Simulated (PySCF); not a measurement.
# Whose spectrum? (silsesquioxane)

All values: TDA CAM-B3LYP/6-31G*, gas phase, PySCF SCF with an in-house response code, fitting set def2-universal-JFIT up to Ne and JKFIT beyond, grid level 1 (kernel 0), vertical, one conformer each, geometries GFN2-xTB; core orbitals frozen in the response, virtual orbitals above 1.5 Eh left out. The lowest 6 singlets were sought, and the brightest is taken among them. The runs took 8 to 20 CPU minutes each on shared server CPUs.

Without diffuse functions Rydberg states are missing, so unbound LUMOs, wide gaps and states within about 2 eV of the ionisation energy come out too high, and electron affinities are rough.

One system has its HOMO at -11.16 eV, its LUMO at 0.72 eV and these singlet states:

```json
{"state": "S1", "eV": "8.86", "f": "0.000"}
{"state": "S2", "eV": "9.38", "f": "0.001"}
{"state": "S3", "eV": "9.64", "f": "0.016"}
{"state": "S4", "eV": "9.65", "f": "0.000"}
{"state": "S5", "eV": "9.66", "f": "0.235"}
{"state": "S6", "eV": "9.80", "f": "0.262"}
```

Question: Which is it?
A. C[Si@]12O[Si@]3(C)O[Si@]4(C)O[Si@](C)(O1)O[Si@]1(F)O[Si@](F)(O2)O[Si@](F)(O3)O[Si@](F)(O4)O1 (C4H12F4O12Si8)
B. C[Si@@]12O[Si@@]3(C)O[Si@@]4(C)O[Si@@](C)(O1)O[Si@@]1(F)O[Si@@](C)(O2)O[Si@@](C)(O3)O[Si@@](F)(O4)O1 (C6H18F2O12Si8)
C. C[Si@]12O[Si@]3(C)O[Si@]4(F)O[Si@](F)(O1)O[Si@]1(F)O[Si@](F)(O2)O[Si@@](F)(O3)O[Si@](F)(O4)O1 (C2H6F6O12Si8)

Answer: C.

Question: How do the candidates compare?

Answer: 
```csv
system,HOMO / eV,LUMO / eV,S1 / eV,f(S1),brightest state sought / eV
C[Si@@]12O[Si@@]3(C)O[Si@@]4(C)O[Si@@](C)(O1)O[Si@@]1(F)O[Si@@](C)(O2)O[Si@@](C)(O3)O[Si@@](F)(O4)O1,-10.36,1.07,8.25,0.000,9.04
C[Si@]12O[Si@]3(C)O[Si@]4(C)O[Si@](C)(O1)O[Si@]1(F)O[Si@](F)(O2)O[Si@](F)(O3)O[Si@](F)(O4)O1,-10.80,0.53,8.16,0.000,8.97
C[Si@]12O[Si@]3(C)O[Si@]4(F)O[Si@](F)(O1)O[Si@]1(F)O[Si@](F)(O2)O[Si@@](F)(O3)O[Si@](F)(O4)O1,-11.16,0.72,8.86,0.000,9.80
```

Hardware used for the timed runs behind this: 2 threads of Arm Neoverse N1. The hosts were shared with other jobs.
